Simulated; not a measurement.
Computed with an electronic-structure code on PBE0-D4/def2-TZVP structures; ΔE is electronic, products minus reactants. CCSD(T)/CBS adds triple-zeta CCSD(T) − MP2 to the extrapolated MP2 energy (def2 sets, frozen cores). This one scheme is used for every species. Functionals use def2-TZVPP. B3LYP here is the variant with VWN-RPA as its local correlation; programs differ in this. Each species was taken in one conformer, which may not be the lowest.

Consider the formal exchange of groups at a B–O bond: `OBO` + `CSC(O)=S` → `CSBO` + `OC(O)=S`.

Is it downhill or uphill in electronic energy at CCSD(T)/CBS, and by how much? (An estimate is asked.)

The calculation gave: Uphill: ΔE = +66.1 kJ/mol.

What do these levels give: PBE-D4, r2SCAN-D4, PBE0-D4, B3LYP-D4, ωB97X-V, B2PLYP, PBE0, B3LYP, CCSD/def2-TZVPP, CCSD(T)/def2-TZVPP, HF/def2-QZVPP, SCS-MP2/def2-QZVPP? (Best estimate.)

The calculation gave: PBE-D4 60.0, r2SCAN-D4 61.0, PBE0-D4 55.6, B3LYP-D4 64.2, ωB97X-V 51.9, B2PLYP 63.0, PBE0 52.8, B3LYP 58.7, CCSD/def2-TZVPP 57.4, CCSD(T)/def2-TZVPP 61.1, HF/def2-QZVPP 46.0, SCS-MP2/def2-QZVPP 68.3 kJ/mol.

Largest T1 diagnostic among the species: 0.016.

From PBE to PBE0 (25 % exact exchange), in def2-TZVPP and without D4, ΔE moves by −3.9 kJ/mol. The D4 term adds +5.5 kJ/mol with B3LYP and +2.9 kJ/mol with PBE0; it sums over pairs of atoms, weighted by their polarisabilities, and B3LYP, whose exchange is more repulsive, gets the larger term. In def2-TZVPP, CCSD(T) changes the Hartree–Fock value by +16.3 kJ/mol (the triples alone add +3.7 kJ/mol) and MP2 changes it by +24.6 kJ/mol.

Wall-clock times of runs on species here (6 to 9 atoms): PBE-D4/def2-TZVPP single point (4 runs), 1.1 to 3 s each on 2 to 4 threads; r2SCAN-D4/def2-TZVPP single point (4 runs), 1.9 to 4.3 s each on 2 to 4 threads; PBE0-D4/def2-TZVP relaxation (4 runs), 9 to 72 s each on 2 to 4 threads; PBE0-D4/def2-TZVP vibrational analysis (2 runs), 34 s to 1.7 min each on 2 threads. They ran on various AMD EPYC, Arm Neoverse and Intel Xeon processors. The hosts were shared, so the times are rough. The program was a development build.
